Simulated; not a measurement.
`CC#[N+][GaH-]([CH3])[CH3]`. Total charge 0; spin multiplicity 1. The geometry is a stationary point of PBE0-D4/def2-TZVP.

```xyz
16

C     0.284   -1.317   -3.090
C     0.114   -0.581   -1.860
N    -0.020    0.006   -0.886
Ga   -0.276    1.108    0.982
C    -1.730   -0.003    1.762
C     1.569    0.891    1.688
H     1.291   -1.734   -3.135
H    -0.442   -2.130   -3.137
H     0.133   -0.653   -3.942
H    -0.667    2.495    0.318
H    -1.401   -1.031    1.935
H    -2.038    0.410    2.727
H    -2.614   -0.026    1.120
H     1.812   -0.160    1.864
H     1.667    1.414    2.644
H     2.317    1.311    1.010
```

Problem. What is the dipole moment at PBE/def2-TZVPP? (Best estimate.)

Solution. Computed: 7.04 D, with components (0.90, -3.84, -5.83) D in this frame, pointing from negative to positive charge.

Problem. And with r2SCAN, B3LYP, ωB97M-V? (An estimate is asked.)

Solution. Computed: r2SCAN 7.25 D, B3LYP 7.22 D, ωB97M-V 7.34 D.

Problem. Give the Mulliken charges with PBE, r2SCAN, B3LYP in def2-TZVPP. (An estimate is asked.)

Solution. Computed: 
| atom | PBE | r2SCAN | B3LYP |
| --- | --- | --- | --- |
| C1 | -0.10 | -0.01 | -0.12 |
| C2 | -0.15 | -0.03 | -0.06 |
| N3 | 0.08 | -0.04 | 0.00 |
| Ga4 | 0.16 | 0.24 | 0.24 |
| C5 | -0.39 | -0.33 | -0.40 |
| C6 | -0.39 | -0.33 | -0.40 |
| H7 | 0.13 | 0.10 | 0.13 |
| H8 | 0.13 | 0.10 | 0.13 |
| H9 | 0.13 | 0.10 | 0.13 |
| H10 | -0.09 | -0.12 | -0.12 |
| H11 | 0.08 | 0.05 | 0.07 |
| H12 | 0.08 | 0.06 | 0.08 |
| H13 | 0.08 | 0.05 | 0.08 |
| H14 | 0.08 | 0.05 | 0.07 |
| H15 | 0.08 | 0.06 | 0.08 |
| H16 | 0.08 | 0.05 | 0.08 |

B3LYP here is the variant with VWN-RPA as its local correlation; programs differ in this.

Wall-clock times of runs on this molecule (16 atoms): PBE0-D4/def2-TZVPP single point, 11 s; B97M-V/def2-TZVPP single point, 24 s; wB97M-V/def2-TZVPP single point, 27 s; PBE0-D4/def2-TZVP relaxation, 70 s; PBE0-D4/def2-TZVP vibrational analysis, 9.4 min. They ran on 4 threads of Arm Neoverse V1. The hosts were shared with other jobs. The program was a development build.
